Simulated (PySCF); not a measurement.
Stepwise substitution at one centre (B N(CH3)2-H). All species are isolated molecules in the gas phase. One relaxed conformer stands for each flexible species; it need not be the lowest. Strings in code marks are SMILES.

The numbers are results of PBE-D3(BJ)/def2-TZVP // PBE0-D4/def2-SVP (PySCF), not measurements. Excitations are Tamm–Dancoff values on a coarser integration grid. The basis has no diffuse functions, so Rydberg states are missing or too high.

```
species                                                         HOMO (eV)  T1 excitation (TDA) (eV)
--------------------------------------------------------------  ---------  ------------------------
0 of 3 N(CH3)2 replaced by H (`CN(C)B(N(C)C)N(C)C`)                 -4.61                      4.60
1 of 3 N(CH3)2 replaced by H                                        -4.66                      4.66
2 of 3 N(CH3)2 replaced by H (`N(C)(C)B` (H–B–N–C torsion 0°))      -6.21                      4.74
```
